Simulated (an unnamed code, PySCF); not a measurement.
Reaction R1 → P1, each structure at its B3LYP-D3(BJ)/def2-TZVP stationary point, reached from a drawn start; harmonic modes at that level show minima.
R1, FH7OSiSn (SMILES F.[SiH3][O][SnH3]) (charge 0, multiplicity 1):
| atom | x (Å) | y (Å) | z (Å) |
|---|---|---|---|
| Si | -1.7035 | -0.3595 | 0.1278 |
| O | -0.1696 | 0.0943 | -0.2697 |
| Sn | 1.5861 | -0.0514 | 0.7015 |
| H | -2.1417 | 0.3251 | 1.3689 |
| H | -2.5948 | 0.0115 | -0.9914 |
| H | -1.7679 | -1.8234 | 0.3591 |
| H | 1.1823 | -0.8197 | 2.1725 |
| H | 2.5572 | -1.0014 | -0.3192 |
| H | 2.1003 | 1.5570 | 0.8917 |
| F | 0.7120 | 1.2436 | -2.3769 |
| H | 0.2396 | 0.8238 | -1.6644 |
P1, FH7OSiSn (SMILES O[SiH3].[F][SnH3]) (charge 0, multiplicity 1):
```xyz
11

F     -0.076    -0.885    -1.824
Sn    -1.886    -0.472    -1.170
H     -2.100     1.179    -1.510
H     -1.849    -0.894     0.476
H     -2.847    -1.509    -2.125
Si     1.592     0.452     1.399
O      0.864     0.869    -0.019
H      3.048     0.223     1.229
H      0.997    -0.782     1.974
H      1.370     1.580     2.327
H      0.889     0.238    -0.757
```

```csv
level,reaction energy (kJ/mol)
HF/def2-SVPD,-17.6
PBE/def2-TZVPPD,-13.4
BLYP/def2-TZVPPD,-17.5
BLYP-D3(BJ)/def2-TZVPPD,-13.0
r2SCAN-D4/def2-TZVPPD,-14.4
PBE0-D3(BJ)/def2-TZVPPD,-9.5
M06-2X/def2-TZVPPD,-11.3
CAM-B3LYP-D3(BJ)/def2-TZVPPD,-12.7
CAM-B3LYP-D4/def2-TZVPPD,-13.0
B2PLYP-D3(BJ)/def2-TZVPPD,-10.1
MP2/def2-QZVPPD,-7.9
SCS-MP2/def2-TZVPPD,-10.0
CCSD/def2-TZVPPD,-10.4
"MP2/CBS(def2-TZVPPD, def2-QZVPPD) + ΔCCSD(T)/def2-TZVPPD",-10.8
```

P less R. No zero-point or thermal terms; no spin–orbit coupling. One arrangement of each flexible species, with no search for the lowest. No counterpoise correction.

Frozen-core correlation throughout. In cc and def2 sets filled d and f shells under p-block atoms count as core. CBS(a, b) extrapolates the correlation energy as X⁻³ and adds the Hartree–Fock energy of set b.

Programs: unnamed code; PySCF for M06-2X and the D3/D4 terms. All values are computed, each at the level named. Elements past Kr take the def2 small-core potentials, without spin–orbit coupling.
